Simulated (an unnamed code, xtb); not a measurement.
**CH8AlBOSi: 10 structures ranked**

10 gas-phase structures of CH8AlBOSi, found in a search over its isomers (lower ones may exist). Each was relaxed with GFN2-xTB; where two conformers were screened, the lower at r2SCAN-D4/def2-SVP is listed:

A. `C[SiH2]B[O][AlH2]`, a singlet
B. `CB[SiH2][O][AlH2]`, a singlet
C. a singlet given by its coordinates
D. `CB[O][AlH][SiH3]`, a singlet
E. `CB([SiH3])[O][AlH2]`, a singlet
F. `B[O][AlH][CH2][SiH3]`, a singlet
G. `B[CH2][AlH][O][SiH3]`, a singlet
H. `B[O][AlH][SiH2]C`, a singlet
I. `[AlH2][O]BC[SiH3]`, a singlet
J. `BC[SiH2][O][AlH2]`, a singlet

C (Å):

```csv
atom,x (Å),y (Å),z (Å)
C,-0.0358,0.2495,0.7934
Al,0.0076,-1.3531,-0.4480
B,0.2675,1.0475,-0.4671
O,-1.3056,-1.8744,-1.3414
Si,-2.5915,-2.3804,-2.2214
H,1.3833,1.2341,-0.7957
H,-0.6017,1.4489,-1.1529
H,0.7375,0.1258,1.5508
H,-1.0236,0.3248,1.2526
H,1.2366,-2.2596,-0.5874
H,-2.1109,-2.6048,-3.5837
H,-3.0650,-3.6126,-1.5890
H,-3.5918,-1.3152,-2.1555
```

Close contacts (Å): C1–Al2 2.03, C1–B3 1.52, Al2–B3 2.41, Al2–O4 1.67, O4–Si5 1.64, C1–H8 1.09, C1–H9 1.09, Al2–H10 1.53, B3–H6 1.18, B3–H7 1.18, Si5–H11 1.46, Si5–H12 1.46, Si5–H13 1.46.

Q: Which do you expect lowest at r2SCAN-D4/def2-SVP, and how would the others follow?

A: Calculated order at r2SCAN-D4/def2-SVP: D (0.000), F (0.135), I (0.154), H (0.288), E (0.439), G (0.477), C (0.526), J (0.607), A (0.697), B (1.068) eV. Less than 1 kcal/mol parts F and I; E and G, so the order within those pairs means little.

Energies above the lowest of each column, in eV; the last columns are at B3LYP/6-31G* geometries and were run for some of them only (a dash: not run or not comparable):

```json
{"structure": "D", "GFN2-xTB": "0.403", "HF/STO-3G": "0.036", "r2SCAN-D4/def2-SVP": "0.000", "B3LYP/6-31G*": "0.000", "CCSD(T)/def2-SVP + ΔMP2/def2-TZVPP": "0.030"}
{"structure": "F", "GFN2-xTB": "0.550", "HF/STO-3G": "0.000", "r2SCAN-D4/def2-SVP": "0.135", "B3LYP/6-31G*": "0.170", "CCSD(T)/def2-SVP + ΔMP2/def2-TZVPP": "0.042"}
{"structure": "I", "GFN2-xTB": "0.000", "HF/STO-3G": "0.244", "r2SCAN-D4/def2-SVP": "0.154", "B3LYP/6-31G*": "0.127", "CCSD(T)/def2-SVP + ΔMP2/def2-TZVPP": "0.000"}
{"structure": "H", "GFN2-xTB": "0.597", "HF/STO-3G": "0.141", "r2SCAN-D4/def2-SVP": "0.288", "B3LYP/6-31G*": "–", "CCSD(T)/def2-SVP + ΔMP2/def2-TZVPP": "–"}
{"structure": "E", "GFN2-xTB": "0.419", "HF/STO-3G": "0.442", "r2SCAN-D4/def2-SVP": "0.439", "B3LYP/6-31G*": "–", "CCSD(T)/def2-SVP + ΔMP2/def2-TZVPP": "–"}
{"structure": "G", "GFN2-xTB": "0.250", "HF/STO-3G": "1.588", "r2SCAN-D4/def2-SVP": "0.477", "B3LYP/6-31G*": "–", "CCSD(T)/def2-SVP + ΔMP2/def2-TZVPP": "–"}
{"structure": "C", "GFN2-xTB": "0.194", "HF/STO-3G": "1.790", "r2SCAN-D4/def2-SVP": "0.526", "B3LYP/6-31G*": "–", "CCSD(T)/def2-SVP + ΔMP2/def2-TZVPP": "–"}
{"structure": "J", "GFN2-xTB": "0.009", "HF/STO-3G": "1.834", "r2SCAN-D4/def2-SVP": "0.607", "B3LYP/6-31G*": "–", "CCSD(T)/def2-SVP + ΔMP2/def2-TZVPP": "–"}
{"structure": "A", "GFN2-xTB": "0.564", "HF/STO-3G": "0.496", "r2SCAN-D4/def2-SVP": "0.697", "B3LYP/6-31G*": "–", "CCSD(T)/def2-SVP + ΔMP2/def2-TZVPP": "–"}
{"structure": "B", "GFN2-xTB": "0.410", "HF/STO-3G": "2.305", "r2SCAN-D4/def2-SVP": "1.068", "B3LYP/6-31G*": "–", "CCSD(T)/def2-SVP + ΔMP2/def2-TZVPP": "–"}
```

CCSD(T)/def2-SVP + ΔMP2/def2-TZVPP has D and F and I within 1 kcal/mol of each other at the bottom, and every level picks one of them. CCSD(T)/def2-SVP + ΔMP2/def2-TZVPP orders those it was run on as I (0.000), D (0.030), F (0.042) eV. Less than 1 kcal/mol parts I and D; D and F, so the order within those pairs means little. Some further structures that were screened fall inside this span and aren't listed. Flexible structures stand in one conformer each, not always the lowest. Frequencies (B3LYP/6-31G*) were run for D, F, I alone. ΔMP2 is the change of the MP2 energy from the smaller to the larger basis.

Over these structures GFN2-xTB departs from r2SCAN-D4/def2-SVP by 0.301 eV on average once a common shift is removed. The r2SCAN-D4/def2-SVP energy: about 2.5 s on a shared host (unnamed code, xtb 6.7.1 (Pople sets with spherical d functions)).

Hardware used for the timed runs behind this: 2 threads of Intel Xeon at 2.7 GHz. The machines were shared, and the unnamed code was a development build.
